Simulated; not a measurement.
GeH2Me(NHMe) (C₂H₉GeN). The state is a singlet with charge 0. Geometry PBE-D4/def2-SVP.

```xyz
13

C    -0.662    1.452    1.621
C     0.812   -1.043   -1.757
Ge   -0.597   -0.226    0.606
N     0.594    0.028   -0.797
H    -1.962   -0.562   -0.059
H    -0.213   -1.413    1.558
H    -1.409    1.381    2.435
H    -0.938    2.289    0.951
H     0.325    1.669    2.075
H     1.479    0.442   -0.484
H     1.353   -1.943   -1.367
H    -0.165   -1.402   -2.146
H     1.384   -0.673   -2.636
```

LC-ωPBE has ω = 0.4 bohr⁻¹.

Task: Estimate the orbital energies around the gap (eV) with PBE-D4/def2-SVP, PBE-D4/def2-TZVP, CAM-B3LYP-D4/def2-TZVP, LC-ωPBE/def2-TZVP, ωB97M-V/def2-TZVP.

Result: 
```
orbital  PBE-D4/def2-SVP  PBE-D4/def2-TZVP  CAM-B3LYP-D4/def2-TZVP  LC-ωPBE/def2-TZVP  ωB97M-V/def2-TZVP
 HOMO−9           -12.89            -13.00                  -16.44             -18.15             -17.45
 HOMO−8           -11.10            -11.20                  -14.34             -15.86             -15.30
 HOMO−7           -10.06            -10.15                  -13.23             -14.76             -14.17
 HOMO−6            -9.90            -10.00                  -13.10             -14.61             -14.05
 HOMO−5            -9.71             -9.81                  -12.86             -14.35             -13.79
 HOMO−4            -9.34             -9.44                  -12.41             -13.85             -13.32
 HOMO−3            -7.97             -8.07                  -10.89             -12.28             -11.77
 HOMO−2            -7.63             -7.73                  -10.46             -11.84             -11.32
 HOMO−1            -7.41             -7.48                  -10.11             -11.49             -10.98
   HOMO            -4.91             -5.13                   -7.90              -9.25              -8.84
   LUMO             0.44              0.04                    1.75               3.02               2.44
 LUMO+1             0.80              0.29                    1.85               3.14               2.52
 LUMO+2             1.33              0.70                    2.51               3.81               3.31
 LUMO+3             1.65              1.22                    2.94               4.20               3.64
 LUMO+4             2.05              1.64                    3.39               4.68               4.12
 LUMO+5             2.47              1.89                    3.70               4.94               4.43
```

Wall times with 13 atoms in the input: PBE-D4/def2-SVP single point, 1.6 s; PBE-D4/def2-TZVP single point, 3.8 s; LC-wPBE/def2-TZVP single point, 4 s; CAM-B3LYP-D4/def2-TZVP single point, 5 s; wB97M-V/def2-TZVP single point, 12 s. They ran on 2 threads of Intel Xeon Platinum 8259CL. Launch command: `dft run in.yaml --threads 2 --pin off --events-out ev --progress --plain --max-ram 4352MiB`. Each time covers all that its run computed. The hosts were shared, so the times are rough. The program was a development build.
